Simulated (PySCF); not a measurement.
PySCF was given this input:
```python
from pyscf import gto, scf, dft

mol = gto.M(
    atom='''
O    -1.02710000   -0.97157949    0.23933156
B    -0.04418287   -0.05777999   -0.49715941
O    -0.33824859    1.39013744   -0.09636642
O     1.37451978   -0.40656437   -0.03976810
H    -1.57434854   -0.37184719    0.74838219
H     0.46777879    1.68845498    0.32744822
H     1.25411462   -1.12365654    0.58439034
''',
    basis='def2-sv(p)',
    charge=-1,
    spin=1,
    verbose=3,
)

mf = dft.UKS(mol)
mf.xc = 'lc_wpbe'
mf.kernel()
```

Problem. What does this run give for the total energy, HOMO energy, number of basis functions?

Solution. 
The total energy is -252.0171 Eh, the HOMO energy is -0.20 eV and the number of basis functions is 62.

These values belong to the state on which the SCF converged, which isn't shown to be the lowest.
